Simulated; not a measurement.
Reaction (hydrogenolysis of the Si–N bond): `N[SiH2][CH2][AlH2]` + H₂ → `[AlH2][CH2][SiH3]` + NH₃

Isolated molecules relaxed with PBE0-D4/def2-TZVP; ΔE leaves out vibrations. CBS: MP2 limit from def2 TZ/QZ plus the TZ coupled-cluster correction, frozen cores. This one scheme is used for every species. Functionals use def2-TZVPP. Each species was taken in one conformer, which may not be the lowest.

`N[SiH2][CH2][AlH2]`:

Cartesian coordinates in Å:
```
N 0.751 1.624 -1.497
Si 0.540 0.792 -0.003
C -0.629 -0.639 -0.196
Al -0.686 -1.850 1.327
H -0.055 1.973 -1.991
H 1.531 2.255 -1.602
H 0.024 1.639 1.119
H 1.901 0.339 0.404
H -1.634 -0.233 -0.365
H -0.323 -1.199 -1.088
H -1.727 -1.616 2.504
H 0.309 -3.086 1.389
```

H₂:

```xyz
2

H     0.328   -0.171    0.051
H    -0.328    0.171   -0.051
```

`[AlH2][CH2][SiH3]`:

Cartesian coordinates in Å:
```
Al 1.541 -0.165 -0.907
C 0.379 0.446 0.533
Si -1.387 -0.137 0.374
H 2.312 -1.545 -0.767
H 1.700 0.712 -2.220
H 0.762 0.087 1.494
H 0.366 1.542 0.557
H -1.442 -1.626 0.360
H -1.978 0.344 -0.907
H -2.254 0.343 1.485
```

NH₃:

Z-matrix (Å, degrees):
```
N
H 1 1.013
H 1 1.013 2 107.1
H 1 1.013 2 107.1 3 -114.5
```

```
             species  ωB97X-V energy (Eh)
`N[SiH2][CH2][AlH2]`           -629.55761
                  H₂             -1.17262
 `[AlH2][CH2][SiH3]`           -574.15758
                 NH₃            -56.56247
```

Task: Work out ΔE.

Result: ΔE = (-574.15758) + (-56.56247) − (-629.55761) − (-1.17262) = 0.01018 Eh = +26.7 kJ/mol. CCSD(T)/CBS gives +28.7 kJ/mol.

Largest T1 diagnostic among the species: 0.010.

At CCSD(T), def2-SVP lies −15.5 kJ/mol from the extrapolated value and def2-TZVPP −2.6 kJ/mol. The D4 term adds +7.0 kJ/mol with B3LYP and +3.8 kJ/mol with PBE0; it sums over pairs of atoms, weighted by their polarisabilities, and B3LYP, whose exchange is more repulsive, gets the larger term.

B3LYP here is the variant with VWN-RPA as its local correlation; programs differ in this.

Wall-clock times of runs on species here (2 to 12 atoms): CCSD(T)/def2-SVP single point (4 runs), 0.1 to 3 s each; PBE0-D4/def2-TZVPP single point (4 runs), 0.05 to 3 s each; wB97X-V/def2-TZVPP single point (4 runs), 0.15 to 8 s each; PBE0-D4/def2-TZVP relaxation (4 runs), 0.15 to 54 s each; CCSD(T)/def2-TZVPP single point (4 runs), 0.1 to 98 s each; PBE0-D4/def2-TZVP vibrational analysis (4 runs), 0.15 s to 2.1 min each. They ran on 2 to 4 threads of various AMD EPYC, Arm Neoverse and Intel Xeon processors (where recorded). Some hosts were shared, so the times are rough. The program was a development build.
